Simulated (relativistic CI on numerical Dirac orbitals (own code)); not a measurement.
## Sg68+: q coefficients and field-shift factors

These numbers are calculated, not measured: Dirac-Coulomb-Breit CI, orbitals from a KLI potential per configuration, derivatives by finite differences, unscaled Slater integrals, QED left out (own radial code, finite nucleus).

CI space (outside the closed core [Ar] 3d10): 4s2 4p6 4d2, 4s2 4p6 4d 4f, 4s2 4p5 4d3, 4s2 4p6 4f2, 4s2 4p4 4d4, 4s 4p6 4d2 4f, 4p6 4d4, 4s2 4p6 4f 5s. Levels of other configurations are missing.

With x = (α/α₀)² − 1 an excitation energy changes as ω = ω₀ + qx; K = 2q/ω₀ is the relative enhancement. Terms are leading LS components, so labels can repeat. The field-shift factor is F = δν/δ⟨r²⟩ for the transition from the lowest level.

Lowest level 4s2 4p6 4d2 3F_2.

| Level | ω₀ (cm⁻¹) | q (cm⁻¹) | F (GHz/fm²) |
| --- | --- | --- | --- |
| 4s2 4p6 4d2 3P_0 | 118137 | 12400 | 0.677 |
| 4s2 4p6 4d2 3F_3 | 973852 | 1.04e+06 | 187 |
| 4s2 4p6 4d2 3P_2 | 1025702 | 1.041e+06 | 188 |
| 4s2 4p6 4d2 3P_1 | 1047907 | 1.045e+06 | 189 |
| 4s2 4p6 4d2 1G_4 | 1052114 | 1.039e+06 | 191 |
| 4s2 4p6 4d2 3F_4 | 1990154 | 2.079e+06 | 375 |
| 4s2 4p6 4d2 1D_2 | 2031026 | 2.084e+06 | 378 |
| 4s2 4p6 4d2 1S_0 | 2141010 | 2.087e+06 | 379 |
| 4s2 4p5 4d3 3D°_2 | 2322853 | 209300 | 227 |
| 4s2 4p5 4d3 3P°_1 | 2365135 | 224600 | 236 |
| 4s2 4p5 4d3 3P°_0 | 2371811 | 208400 | 238 |
| 4s2 4p5 4d3 3F°_3 | 2387702 | 206900 | 225 |
| 4s2 4p5 4d3 5F°_3 | 3230340 | 1.24e+06 | 412 |

At this charge energies of transitions that change n are usually good to better than 1 %, and those within a shell (Δn = 0) to a few per cent.

Problem. Which transition from the lowest level has the largest |K|?

Solution. 4s2 4p6 4d2 3F_3 at 973852 cm⁻¹, K = 2.13.
